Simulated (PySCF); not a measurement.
## One molecule, a ladder of functionals, a line

Molecule: SMILES C=C/C=N/[SiH2]N, C$_{3}$H$_{8}$N$_{2}$Si.

Mapped SMILES: `[CH2:1]=[CH:2]/[CH:3]=[N:4]/[SiH2:5][NH2:6]` (H(Xn): hydrogen on atom n). Ha(C1) is cis to C3; Hb(C1) is trans to C3.

GIAO shieldings (ppm, equivalent atoms averaged) in PySCF 2.14.0 with density-fitted response routines on the PBE0-D3(BJ)/def2-SVP geometry, basis pcSseg-1, gas phase, non-relativistic:

| functional | exact exchange (%) | σ(N6) | σ(Si5) |
| --- | --- | --- | --- |
| BLYP | 0 | 243.0 | 359.0 |
| BP86 | 0 | 245.6 | 364.8 |
| PBE | 0 | 246.4 | 364.8 |
| PBE0 | 25 | 250.1 | 380.7 |
| mPW1PW91 | 25 | 249.3 | 380.1 |
| BHandHLYP | 50 | 250.4 | 390.8 |
| HF | 100 | 255.7 | 426.0 |

Problem. Fit each shielding as a line in the percentage of exact exchange.

Solution. σ(N6) = 245.6 + 0.11 x (rms 1.3 ppm); σ(Si5) = 363.2 + 0.62 x (rms 2.4 ppm). The functionals also differ in their semilocal parts, which the line can't hold; Hartree–Fock has no correlation at all.

Problem. What does the line predict for B3LYP (20 %), and what does the run give?

Solution. σ(N6): 247.8 predicted, 246.3 computed; σ(Si5): 375.6 predicted, 371.5 computed ppm.

Timing: 8 timed runs behind this (inputs of 14 atoms) took 6.1 to 20 s of wall time each (median 13 s), on one thread of Arm Neoverse V1. Of these: HF/pcSseg-1 NMR shielding, 6.1 s; BHandHLYP/pcSseg-1 NMR shielding, 13 s; BLYP/pcSseg-1 NMR shielding, 19 s; PBE/pcSseg-1 NMR shielding, 20 s. This isn't a like-for-like benchmark. The hosts were shared, so the times are rough.
